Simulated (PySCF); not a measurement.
**Potential energy of SbAt along the bond**

Set-up: PySCF, scalar-relativistic core potentials, basis sets Sb def2-SVP with ECP28, At def2-SVP with ECP60. Energies in eV from Sb + At in their ground configurations at the same level. State: ³Σ⁻ (triplet), unpaired electrons π ↑↑.

| R (Å) | UHF-SCS-MP2 |
| --- | --- |
| 2.413 | -0.187 |
| 2.525 | -0.909 |
| 2.638 | -1.311 |
| 2.722 | -1.465 |
| 2.806 | -1.526 |
| 2.890 | -1.518 |
| 3.002 | -1.420 |
| 3.143 | -1.168 |
| 3.311 | -0.830 |
| 3.536 | -0.509 |

**Question.** Put a parabola through the three lowest points of the UHF-SCS-MP2 curve and estimate Re, k and ωe (reduced mass 76.73 u; 1 eV/Å² = 0.16022 mdyn/Å; ωe = 1302.8·√(k/μ) cm⁻¹).

**Answer.** Through R = 2.722, 2.806, 2.89 Å the second-order coefficient is 4.89 eV/Å², so Re ≈ 2.838 Å, k ≈ 1.57 mdyn/Å and ωe ≈ 186 cm⁻¹. A polynomial fit of higher order to the unrounded UHF-SCS-MP2 energies gives Re = 2.837 Å, k = 1.44 mdyn/Å, ωe = 179 cm⁻¹; anharmonicity and rounding make the difference.

The higher-order fit for each curve: UHF-SCS-MP2: Re = 2.837 Å, ωe = 179 cm⁻¹, De = 1.53 eV.

Correlated steps freeze 8 core orbitals. Correlated levels converge slowly with the basis: in double zeta they bind strong bonds too weakly, by up to about 1 eV, and carry superposition errors of some tenths. These are scalar-relativistic numbers at best; spin–orbit coupling would shift them, the dissociation energy most. The state was picked by a PBE0 search and need not be the measured ground state.
